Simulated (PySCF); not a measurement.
Species: In(NH3)Me3, C3H12InN.
Structure used (PBE0-D3(BJ)/def2-SVP), in Å, numbered top down from 1:
```xyz
17
C3H12InN angstrom
In    -0.0464   -0.0138   -0.4441
N      0.2192    0.0637    1.9692
H     -0.6805    0.1888    2.4317
H      0.8210    0.8343    2.2571
H      0.6305   -0.7969    2.3282
C      2.0896   -0.0452   -0.9124
H      2.2439   -0.0976   -2.0019
H      2.5863   -0.9228   -0.4687
H      2.5989    0.8624   -0.5516
C     -1.1458    1.8695   -0.6114
H     -1.3665    2.0930   -1.6673
H     -0.5649    2.7160   -0.2118
H     -2.1083    1.8245   -0.0775
C     -1.1720   -1.8890   -0.4824
H     -2.1171   -1.8028    0.0773
H     -0.5891   -2.7210   -0.0562
H     -1.4273   -2.1638   -1.5181
```

Level of theory: PySCF 2.14.0, PBE0-D3(BJ)/def2-SVP geometry optimisation, gas phase, def2 core potentials past Kr.

Which atoms are bound to In1, and at what distances?

4 atoms: C6 2.187 Å, C10 2.187 Å, C14 2.187 Å, N2 2.429 Å. The nearest atom not counted as bound is H11, at 2.77 Å (others tie with it).

List the angles at In1.

| angle | degrees | distance of the outer atoms (Å) |
| --- | --- | --- |
| C6–In1–C10 | 119.1 | 3.77 |
| C6–In1–C14 | 119.1 | 3.77 |
| C10–In1–C14 | 118.6 | 3.76 |
| N2–In1–C6 | 96.1 | 3.44 |
| N2–In1–C10 | 95.9 | 3.43 |
| N2–In1–C14 | 95.8 | 3.43 |

Describe the arrangement about In1 in numbers.

Angles from 95.8° to 119.1°; τ4 = (360° − α − β)/141° = 0.86 with α and β the two widest (0 for a square, 1 for a tetrahedron).

What are the other bond lengths?

N2–H3, N2–H4, N2–H5 1.019 Å; C6–H7 and 8 like bonds 1.102 Å.

Point group: near C3v, missed by 0.21 Å at most; the miss may be what the optimiser left on a soft mode (C3 holds within 0.08 Å). Charge 0, singlet. No frequency check.

Cost: the PBE0-D3(BJ)/def2-SVP geometry optimisation behind this (17 atoms in its input) took 90 s (wall time) on one thread of Intel Xeon Platinum 8488C, with a peak memory of 0.62 GiB. The host was shared with other jobs, which can slow a run.
